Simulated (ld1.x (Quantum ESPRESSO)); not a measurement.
## neptunium (Np): what ld1.x (Quantum ESPRESSO) 7.5 does with a changed input

Command:

```bash
ld1.x < Np.in > Np.out
```

Input:

```
&input
   title='Np', zed=93., rel=2, dft='PW91', iswitch=3,
   config='[Rn] 5f4 6d1 7s2 7p0', rel_dist='average',
   nld=7, rlderiv=4.35, eminld=-6.0, emaxld=5.0, deld=0.02
 /
 &inputp
   pseudotype=4, tm=.false., lloc=0,
   nlcc=.true., new_core_ps=.true., rcore=1.65,
   file_pseudopw='Np.UPF', file_wfcaegen='ae.wfc', file_wfcncgen='nc.wfc', file_beta='beta', file_chi='chi'
 /
4
6P  2  1   6.00   0.00  2.60  2.60  0.0
6D  3  2   1.00   0.00  4.00  4.00  0.0
5F  4  3   4.00   0.00  1.65  1.65  0.0
6S  1  0   2.00   0.00  2.30  2.30  0.0
 &test
   configts(1)='5f4 6s2 6p6 6d1 7s2 7p0'
 /
```

Output:

```
Program LD1 v.7.5

 %%%%%%%%%%%%%%%%%%%%%%%%%%%%%%%%%%%%%%%%%%%%%%%%%%%%%%%%%%%%%%%%%%%%%%%%%%%%%%
     Error in routine ld1_readin (1):
     specify correct pseudotype
 %%%%%%%%%%%%%%%%%%%%%%%%%%%%%%%%%%%%%%%%%%%%%%%%%%%%%%%%%%%%%%%%%%%%%%%%%%%%%%

     stopping ...
```

Question: This input was made by a single change from one that runs to its end. What was changed?

Answer: The change: pseudotype changed from 2 to 4. The program refuses the input: "ld1_readin: specify correct pseudotype".
